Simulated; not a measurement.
Reaction (cleavage of the Si–B bond): `B[SiH2]B[SiH2]C` + `BO` → `BO[SiH2]B` + `B[SiH2]C`

Calculated with an electronic-structure code (gas phase, PBE0-D4/def2-TZVP geometries, no zero-point term in ΔE). CCSD(T)/CBS is the MP2 limit (def2-TZVPP, def2-QZVPP) plus CCSD(T) − MP2 in def2-TZVPP, frozen cores. This one scheme is used for every species. DFT in def2-TZVPP. B3LYP here is the variant with VWN-RPA as its local correlation; programs differ in this. One conformer a species, not always the lowest.

Problem. Is it downhill or uphill in electronic energy at CCSD(T)/CBS, and by how much? (Best estimate.)

Solution. The calculation gave: Downhill: ΔE = -76.0 kJ/mol.

Problem. What do these levels give: PBE-D4, B3LYP-D4, ωB97X-V, B3LYP, MP2/def2-TZVPP, SCS-MP2/def2-TZVPP, CCSD/def2-TZVPP, CCSD(T)/def2-TZVPP, HF/def2-QZVPP, MP2/def2-QZVPP, SCS-MP2/def2-QZVPP, CCSD/CBS(def2)? (Estimate.)

Solution. Computed: PBE-D4 -46.8, B3LYP-D4 -76.1, ωB97X-V -78.6, B3LYP -83.3, MP2/def2-TZVPP -81.9, SCS-MP2/def2-TZVPP -90.0, CCSD/def2-TZVPP -81.8, CCSD(T)/def2-TZVPP -75.3, HF/def2-QZVPP -118.5, MP2/def2-QZVPP -83.1, SCS-MP2/def2-QZVPP -90.9, CCSD/CBS(def2) -82.5 kJ/mol.

Largest T1 diagnostic among the species: 0.015.

In def2-TZVPP, CCSD(T) changes the Hartree–Fock value by +41.1 kJ/mol (the triples alone add +6.5 kJ/mol) and MP2 changes it by +34.4 kJ/mol. The D4 term adds +7.1 kJ/mol with B3LYP and +4.4 kJ/mol with PBE0; it sums over pairs of atoms, weighted by their polarisabilities, and B3LYP, whose exchange is more repulsive, gets the larger term. From PBE to PBE0 (25 % exact exchange), in def2-TZVPP and without D4, ΔE moves by −11.6 kJ/mol.

Wall times of runs on species here (5 to 15 atoms): PBE-D4/def2-TZVPP single point (4 runs), 0.75 to 3 s each on 2 to 4 threads; wB97X-V/def2-TZVPP single point (4 runs), 2.3 to 9 s each on 2 to 4 threads; MP2/def2-QZVPP single point (3 runs), 17 to 24 s each on 2 to 4 threads; PBE0-D4/def2-TZVP vibrational analysis (3 runs), 13 s to 2.2 min each on 2 threads. They ran on AMD EPYC 9R14 or Arm Neoverse V2 (where recorded). Some hosts were shared with other jobs. The program was a development build.
